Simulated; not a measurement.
Reactions of `C#CCO`.

Program: an electronic-structure code. Geometries: PBE0-D4/def2-TZVP. ΔE: electronic, gas phase. CCSD(T)/CBS is the MP2 limit (def2-TZVPP, def2-QZVPP) plus CCSD(T) − MP2 in def2-TZVPP, frozen cores. This one scheme is used for every species. Functionals use def2-TZVPP. No spin–orbit coupling; open shells (•) take unrestricted orbitals. For Ge outer-core shells are correlated without core-valence functions, which leaves a few kJ/mol of doubt a bond. Scalar relativity is left out up to krypton. Each species was taken in one conformer, which may not be the lowest. Close contacts that the SMILES don't draw, and that count in the energies: O···B 1.68 Å in `BCO`.

```csv
reaction,PBE-D4 (kJ/mol),ωB97M-V (kJ/mol),r2SCAN-D4 (kJ/mol),CCSD(T)/CBS(def2) (kJ/mol)
`C#CCO` + `Cl[CH2][GeH3]` → `C#[C][GeH2][CH2]Cl` + CH₃OH,-27,-34,-31,-40
`C#CCO` + `BCO` → `BCOCO` + acetylene,22,10,14,9
`C#CCO` + `[OH]`• → `C#CC[O]`• + H₂O,-67,-50,-57,-45
`C#CCO` + `[SiH3]`• → `C#CC[O]`• + SiH₄,69,62,63,77
`C#CCO` + `[CH3]`• → `C#CC[O]`• + CH₄,-11,-3,-3,12
`C#CCO` + HCl → `C#CCCl` + H₂O,-20,-17,-17,-23
`C#CCO` + `C=CC(=O)O` → `C#CCOC(=O)C=C` + H₂O,-4,-4,-5,-11
`C#CCO` + `C[SiH2]C` → `C#CC[SiH2]C` + CH₃OH,1,2,2,0
`C#CCO` + `BN` → `BNCO` + acetylene,21,17,20,14
```

Largest T1 diagnostic: 0.019, for `C#CC[O]`•.

Wall times of runs on species here: PBE0-D4/def2-TZVP vibrational analysis (18 runs), 0.8 s to 1.9 min each. They ran on 2 to 4 threads of various AMD EPYC, Arm Neoverse and Intel Xeon processors (where recorded). Some shared hosts; development build.
